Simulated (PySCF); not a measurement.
Finite-field polarisability of Br²⁺ (bromine, charge +2)

[Ar] 3d10 4s2 4p3, high-spin 4S determinant. Computed with PySCF 2.14 in aug-cc-pVTZ-PP with one added diffuse shell each of s, d, f type with ECP10MDF (7s5p5d3f, 68 functions), with a scalar-relativistic core potential. Frozen: 3s2 3p6 3d10. Energy changes in a uniform field (μhartree):

```tsv
axis	F (au)	HF	MP2	CCSD	CCSD(T)
x	0.0049	-100.897	-99.131	-99.064	-99.022
x	0.0098	-403.638	-396.576	-396.310	-396.142
```

**Question.** Derive α along x at CCSD(T) from the two fields.

**Answer.** With ΔE = −αF²/2 − γF⁴/24, α = −(16 ΔE(F) − ΔE(2F))/(6F²) = 8.248 bohr³.

**Question.** And the mean polarisability at each level?

**Answer.** HF 8.404, MP2 8.257, CCSD 8.252, CCSD(T) 8.248 bohr³.

The same two fields give the second hyperpolarisability, to two digits from the fit; its basis error is larger: HF 170, MP2 180, CCSD 180, CCSD(T) 190 au.
